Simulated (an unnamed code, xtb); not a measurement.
One start relaxed at several levels (xtb for GFN2-xTB, else the unnamed code in def2-TZVP with def2 ECPs; the unnamed code runs restricted): HfH(OH)3, start shape: square planar, trans H/O, O/O.

```xyz
8

Hf     0.4000     0.0056    -0.0252
O      0.2768     1.7235    -1.6020
H      0.5268     2.6009    -1.2727
O     -1.8174     0.4079     0.5864
H     -2.4784    -0.0973     0.0876
O      0.5233    -1.7123     1.5516
H      0.2732    -2.5898     1.2224
H      2.2954    -0.3383    -0.5480
```
Charge 0, spin multiplicity 1.

Bonds are judged by distance (1.2 times the sum of covalent radii, 1.32 for bridging hydrogen, 1.5 where pieces are held stiffly; atoms across a flat four-ring of two O, N, S or halogen bridges, and doubly bridged s-block atoms, are not joined).

| level | first stationary point | lowering from it (kcal/mol) | final structure | point group | Hf–O bonds (Å) | O–H bonds (Å) | Hf–H bonds (Å) | lowest mode (cm⁻¹) | rough cost (core-s, shared machine) |
|---|---|---|---|---|---|---|---|---|---|
| GFN2-xTB | minimum | 0.0 | same bonds, four-coordinate with largest angles of 117° and 117° | C3 | 1.901 | 0.962 | 1.784 | 94 | - |
| PBE | minimum | 0.0 | same bonds, tetrahedral | C3 | 1.940 | 0.963 | 1.869 | 135 | 300 |
| PBE0 | minimum | 0.0 | same bonds, tetrahedral | C3 | 1.921 | 0.951 | 1.862 | 122 | 400 |

Spin–orbit coupling is left out, which matters for heavy atoms.
